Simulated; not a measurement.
Basis-set extrapolation for C6H10O2, SMILES `C/C=C/C(=O)OCC` (PBE0-D4/def2-TZVP geometry, frozen core). Multiplicity 1, RHF reference.

```tsv
	def2-TZVPP	def2-QZVPP
HF	-382.911998	-382.929293
MP2 correlation	-1.454883	-1.555303
CCSD(T) correlation	-1.570219	not run
```

Energies in hartree. Use E(X) = E(∞) + A·exp(−7.88·√X) for Hartree–Fock and E(X) = E(∞) + B·X^(−2.97) for correlation, with X = 3 and 4, and add CCSD(T) minus MP2 of the smaller set to the MP2 limit.

**Question.** What is the CCSD(T) energy at the basis-set limit?

**Answer.** HF limit: -382.929293 + (-0.017295) × 0.13774 = -382.93168. MP2 limit: -1.555303 + (-0.100420) × 0.74074 = -1.62969. Higher-order term: -1.570219 − (-1.454883) = -0.11534. Total: -384.67671 hartree, 510.6 kJ/mol below CCSD(T)/def2-TZVPP.

Wall-clock time of a run on this molecule: PBE0-D4/def2-TZVP relaxation, 34 s. It ran on one NVIDIA H100 GPU, with 2 threads of AMD EPYC 7R13. Shared host and GPU; development build.
